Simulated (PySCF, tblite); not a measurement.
Isomers of C6H6NO2P, one GFN2-xTB conformer each. Single-point energies are computed at PBE0/pcSseg-1 (PySCF, gas phase, no added dispersion term), electronic only.

```csv
SMILES,GFN2-xTB relative energy (kJ/mol)
COc1nccpc1C=O,45.7
COC(=O)c1cnccp1,0.0
```

Conformers: `[CH3:1][O:2][c:3]1[n:4][cH:5][cH:6][p:7][c:8]1[CH:9]=[O:10]` with C1–O2–C3–N4 0°, P7–C8–C9–O10 0°; `[CH3:1][O:2][C:3](=[O:4])[c:5]1[cH:6][n:7][cH:8][cH:9][p:10]1` with C1–O2–C3–O4 0°, O2–C3–C5–C6 180°.

Question: What does PBE0/pcSseg-1 give for the same structures?

Answer: 
| SMILES | PBE0/pcSseg-1 E (Eh) | PBE0/pcSseg-1 (kJ/mol) | GFN2-xTB (kJ/mol) | point group |
| --- | --- | --- | --- | --- |
| COC(=O)c1cnccp1 | -778.10678 | 0.0 | 0.0 | Cs |
| COc1nccpc1C=O | -778.08774 | 50.0 | 45.7 | Cs |

Both levels put the same isomer lowest. As drawn, the lower has a C(=O)–O unit, which the higher lacks.

Question: Which frontier levels, dipoles and rotational constants go with these structures?

Answer: 
```
         SMILES  HOMO (eV, PBE0/pcSseg-1)  LUMO (eV)  dipole (D)       A, B, C (MHz)
COC(=O)c1cnccp1                     -7.59      -2.59        2.83  2644, 821.8, 629.4
  COc1nccpc1C=O                     -7.43      -2.80        4.06   1583, 1150, 668.8
```

Question: What happens when harmonic zero-point energies from GFN2-xTB frequencies are added?

Answer: 
```tsv
SMILES	ZPE (kJ/mol)	electronic (kJ/mol)	with ZPE (kJ/mol)
COC(=O)c1cnccp1	289.4	0.0	0.0
COc1nccpc1C=O	288.2	50.0	48.8
```

The zero-point energies span 1.2 kJ/mol. The order is unchanged.

Wall times with 16 atoms in the input, where recorded: PBE0/pcSseg-1 NMR shielding in PySCF (2 runs), 75 s to 2.1 min each. They ran on one thread of Arm Neoverse N1 (where recorded). The times give a sense of scale. Some hosts were shared with other jobs, which can slow a run.
